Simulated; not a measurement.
Values are calculated unless marked as measured or tabulated.
Md71+, configuration [Ar] 3d10 4s2. Code: a radial shooting solver on a logarithmic mesh with Libxc functionals. Model: scalar-relativistic Kohn-Sham, r2SCAN, spin-polarised, spherical densities, finite nucleus; meta-GGA in the generalised Kohn-Sham scheme; Fermi nuclear charge, rms radius 5.89 fm (estimated from 0.836 A^(1/3) + 0.57 fm).

Normalised radial functions P(r) = r R(r), r in bohr:

| r | 3s |
|---|---|
| 0.0007903 | 0.6692 |
| 0.001005 | 0.7665 |
| 0.001267 | 0.8665 |
| 0.001598 | 0.9693 |
| 0.002015 | 1.0696 |
| 0.002541 | 1.1593 |
| 0.003205 | 1.2268 |
| 0.004074 | 1.2559 |
| 0.005138 | 1.2232 |
| 0.006479 | 1.1056 |
| 0.008171 | 0.8773 |
| 0.01031 | 0.5180 |
| 0.013 | 0.0243 |
| 0.01652 | -0.5967 |
| 0.02083 | -1.2197 |
| 0.02628 | -1.7175 |
| 0.03314 | -1.8916 |
| 0.04179 | -1.5465 |
| 0.0527 | -0.5973 |
| 0.067 | 0.8580 |
| 0.08449 | 2.2722 |
| 0.1066 | 3.1168 |
| 0.1344 | 3.0393 |
| 0.1695 | 2.1961 |
| 0.2154 | 1.1200 |
| 0.2717 | 0.3998 |
| 0.3426 | 0.0913 |
| 0.4321 | 0.0121 |
| 0.5449 | 0.0008 |
| 0.6872 | 0.0000 |

3s: eigenvalue -11943.3 eV, 2 radial nodes at r = 0.0131, 0.0585 bohr, <r> = 0.126 bohr, 90 % of the charge inside 0.185 bohr.

The calculation behind this needed 0.18 s (wall time) on one thread (processor not recorded).
